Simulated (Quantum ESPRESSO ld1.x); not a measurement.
Am69+, 26 electrons, occupied as [Ar] 3d8 (the NIST ground configuration). Calculated with ld1.x of Quantum ESPRESSO 7.5: scalar-relativistic Kohn-Sham, LDA (Slater exchange, VWN5 correlation), spin-polarised, spherical densities, point nucleus; open shells are filled with parallel spins first.

Unscreened Slater integrals over Kohn-Sham orbitals (cm^-1). They are taken over the spin-up orbitals.

integral     value
F0(3d,3d)  1564900
F2(3d,3d)   806330
F4(3d,3d)   520990
F0(3d,3p)  1462100
F2(3d,3p)   702070
G1(3d,3p)   756120
G3(3d,3p)   504330
F0(3d,3s)  1483600
G2(3d,3s)   623800
F0(3d,2p)  1986600
F2(3d,2p)   591500
G1(3d,2p)   554110
G3(3d,2p)   318490
F0(3p,3p)  1404300
F2(3p,3p)   698740
F0(3p,3s)  1419200
G1(3p,3s)   925950
F0(3p,2p)  1868500
F2(3p,2p)   472250
G0(3p,2p)   192000
G2(3p,2p)   210980
F0(3s,3s)  1437900
F0(3s,2p)  1878100
G1(3s,2p)   196810
F0(2p,2p)  3917900
F2(2p,2p)  1835900

Derived for the open shells (J is the average intra-shell exchange parameter used in DFT+U). 3d: Racah B = F2/49 - 5 F4/441 = 10550 cm^-1, C = 35 F4/441 = 41350 cm^-1, C/B = 3.92, F4/F2 = 0.646, J = (F2 + F4)/14 = 94810 cm^-1.

The run behind this took 0.9 s of wall time on one thread (processor not recorded).
